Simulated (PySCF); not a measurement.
imidazole (C$_{3}$H$_{4}$N$_{2}$), singlet, at a GFN2-xTB geometry; CCSD/STO-3G (PySCF).

This input is right and runs as meant.

The PySCF input:
```python
from pyscf import gto, scf, cc

mol = gto.Mole()
mol.atom = '''
    C    -0.87926852   -0.76339748    0.04858548
    C    -0.96202246    0.56432664   -0.25421761
    N     0.31805837    1.03809943   -0.18491635
    C     1.10334047   -0.01349464    0.15238088
    N     0.41157672   -1.10582153    0.29859860
    H    -1.66205207   -1.49245763    0.10269600
    H    -1.79241603    1.19152933   -0.50441862
    H     0.61008633    1.98662468   -0.35368542
    H     2.16463922    0.06375122    0.27913983
'''
mol.basis = 'sto-3g'
mol.verbose = 5
mol.build()

mf = scf.RHF(mol)
mf.kernel()

mycc = cc.CCSD(mf)
mycc.kernel()
print('E(CCSD) = %.10f' % mycc.e_tot)
```

It converges to -222.31494 Eh.

Edit:
```diff
 mol.basis = 'sto-3g'
+mol.spin = 1
 mol.build()
```

What does the program do after this edit?

spin was given the multiplicity 2S+1, but PySCF reads 2S. The program stops before any SCF cycle: `RuntimeError: Electron number 36 and spin 1 are not consistent`.

Edit:
```diff
 mf = scf.RHF(mol)
+mf.max_cycle = 2
 mf.kernel()
```

Predict the outcome of the edited job.

max_cycle is too small for the SCF, which doesn't converge: `SCF not converged.`. The program goes on, and the correlated step runs on the unconverged SCF.

Edit:
```diff
 '''
-mol.basis = 'sto-3g'
+mol.basis = 'sto-g'
 mol.build()
```

What does the program do after this edit?

The basis name is misspelt as sto-g. The program stops before any SCF cycle: `pyscf.lib.exceptions.BasisNotFoundError: sto-g`.
